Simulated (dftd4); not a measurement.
C6H14B, charge +1, singlet, at the geometry of the source list (a state made from the parent by changing its charge); D4 for b97d (dftd4).

The dftd4 input:
```
$ dftd4 mol.xyz --func b97d --charge 1 --json dftd4.json --noedisp --property

# file mol.xyz
21

C     -1.15650000     1.72740000     0.33810000
C     -1.16410000     1.34330000    -0.96890000
B      0.07770000     0.20820000    -0.11650000
C     -0.43050000    -1.16540000     0.36340000
C     -1.90980000    -1.55100000     0.26410000
C      1.54000000     0.64170000    -0.36040000
C      2.63050000    -0.28080000     0.20100000
H     -0.56190000     2.56210000     0.68120000
H     -1.83810000     1.30390000     1.06240000
H     -0.62500000     1.91100000    -1.71430000
H     -1.90660000     0.65070000    -1.34340000
H      0.16300000    -1.96140000    -0.10250000
H     -0.13240000    -1.24440000     1.42240000
H     -2.21090000    -1.64960000    -0.77680000
H     -2.07500000    -2.51360000     0.74140000
H     -2.56120000    -0.82790000     0.74810000
H      1.70730000     0.70570000    -1.44610000
H      1.73500000     1.66410000    -0.01920000
H      3.61380000     0.11140000    -0.03870000
H      2.54880000    -0.35590000     1.27990000
H      2.55560000    -1.27930000    -0.21540000
```

Task: What does dftd4 print? Leave out banner, timings and long lists.

Result: 
```
                    ____  _____ _____     ____  _  _
      -------------|  _ \|  ___|_   _|---|  _ \| || |------------
     |             | | | | |_    | | ___ | | | | || |_           |
     |             | |_| |  _|   | ||___|| |_| |__   _|          |
     |             |____/|_|     |_|     |____/   |_|            |
     |             ===================================           |
     |            E. Caldeweyher, S. Ehlert & S. Grimme          |
     |          Mulliken Center for Theoretical Chemistry        |
     |                    University of Bonn                     |
      -----------------------------------------------------------

Rational (Becke-Johnson) damping: b97d-D4-ATM
---------------------
  s6         1.0000
  s8         1.6946
  s9         1.0000
  a1         0.2890
  a2         4.1341
 alp        16.0000
--------------------

Atomic data, radii in Ångström:
------------------------------------------------------
   Z          R(cov)      r4/r2   hardness         EN
------------------------------------------------------
   6 C        1.0000     1.6431     0.4220     2.5500
   5 B        1.0267     1.9286     0.3395     2.0400
   1 H        0.4267     1.0622     0.4726     2.2000
------------------------------------------------------

Atomic reference systems (in atomic units):
----------------------------------------------------------------------------
   Z        #      CN     q+Z       C6(AA)   #      CN     q+Z       C6(AA)
----------------------------------------------------------------------------
   6 C      1  0.0000  6.0000      49.3833   2  0.9189  5.8288      52.1688
            3  1.9079  5.8579      35.6972   4  2.8312  5.7775      35.8445
            5  3.7487  5.7435      28.6317   6  2.9183  5.8956      32.2504
            7  0.8556  6.2103      25.6194
   5 B      1  0.0000  5.0000     108.2943   2  0.9302  4.8954      83.5174
            3  1.8632  4.7985      66.2710   4  2.7915  4.7178      46.1170
            5  4.4133  4.6596      44.5254
   1 H      1  0.0000  1.0000       7.6362   2  0.8942  1.0000       3.0374
----------------------------------------------------------------------------

Atomic properties (in atomic units):
----------------------------------------------------------------------------
     #    Z              CN          q      C6(AA)        C8(AA)   alpha(0)
----------------------------------------------------------------------------
     1    6 C        3.3180    -0.1278     30.8366      891.8492     8.8389
     2    6 C        3.5296    -0.1115     26.5054      766.5813     7.6276
     3    5 B        2.9909    -0.1507     41.2630     1644.1829    10.4565
     4    6 C        3.7236    -0.1119     25.4384      735.7225     7.2872
     5    6 C        3.7492    -0.1899     27.1637      785.6218     7.5222
     6    6 C        3.7236    -0.1122     25.4448      735.9092     7.2881
     7    6 C        3.7504    -0.1871     27.0953      783.6435     7.5124
     8    1 H        0.9255     0.1519      1.3787       16.6666     1.8362
     9    1 H        0.9255     0.1459      1.4199       17.1639     1.8634
    10    1 H        0.9255     0.1486      1.4011       16.9375     1.8511
    11    1 H        0.9254     0.1433      1.4375       17.3765     1.8749
    12    1 H        0.9237     0.1363      1.4878       17.9852     1.9075
    13    1 H        0.9228     0.1373      1.4809       17.9015     1.9031
    14    1 H        0.9248     0.1405      1.4576       17.6198     1.8880
    15    1 H        0.9249     0.1450      1.4257       17.2348     1.8673
    16    1 H        0.9249     0.1354      1.4948       18.0696     1.9119
    17    1 H        0.9231     0.1405      1.4579       17.6241     1.8883
    18    1 H        0.9239     0.1383      1.4732       17.8082     1.8981
    19    1 H        0.9251     0.1464      1.4159       17.1164     1.8608
    20    1 H        0.9251     0.1426      1.4430       17.4433     1.8785
    21    1 H        0.9252     0.1392      1.4668       17.7306     1.8939
----------------------------------------------------------------------------

Molecular properties (in atomic units):
----------------------------------------
 molecular C6                2958.5299
 molecular C8               71043.2370
----------------------------------------

Dispersion energy:      -5.5199774820229E-02 Eh

[Info] JSON dump of results written to 'dftd4.json'
```
